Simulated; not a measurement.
# Ligand exchange: CH3K + C4H9NO → KNH2 + C5H10O

Species: CH3K `[CH3][K]`, singlet; C4H9NO (isobutyramide) `CC(C)C(N)=O`, singlet; KNH2 `[NH2][K]`, singlet; C5H10O (3-methyl-2-butanone) `CC(=O)C(C)C`, singlet. The partners trade CH3 for NH2: K–CH3 and C–NH2 bonds give way to K–NH2 and C–CH3.

Shapes, held fixed at every level: PBE0-D4/def2-TZVP. Flexible molecules stand in one conformer, not always the lowest. Programs: an electronic-structure code. Electronic energies: no zero-point or thermal term.

Estimate ΔE of this reaction.

The highest level, CCSD(T)/def2-TZVPP, gives ΔE = -20.6 kJ/mol; the levels span -22.7 to -2.0. The column of differences is taken from that level and isn't an error. No measured value is set beside it here. Correlated rows may include outer-core shells of K, which these sets cover unevenly.

| level | kind | ΔE (kJ/mol) | less CCSD(T)/def2-TZVPP |
| --- | --- | --- | --- |
| PBE-D4/def2-TZVPP | GGA | -2.0 | +18.6 |
| B3LYP-D4/def2-TZVPP | global hybrid | -10.3 | +10.3 |
| PBE0-D4/def2-TZVPP | global hybrid | -8.5 | +12.1 |
| wB97X-V/def2-TZVPP | range-separated hybrid | -20.8 | -0.2 |
| B2PLYP/def2-TZVPP | double hybrid | -14.6 | +6.0 |
| MP2/def2-TZVPP | perturbation theory | -22.5 | -1.9 |
| CCSD/def2-TZVPP | coupled cluster or CI | -22.7 | -2.1 |
| CCSD(T)/def2-TZVPP | coupled cluster or CI | -20.6 | 0.0 |

Cost: 27 timed runs behind this (inputs of 4 to 16 atoms) took 1.1 to 82 s of wall time each (median 3 s), on 2 threads of AMD EPYC 7R13 (where recorded), plus one NVIDIA H100 GPU for 13 of the runs. Some hosts and some GPUs were shared with other jobs. The program was a development build.
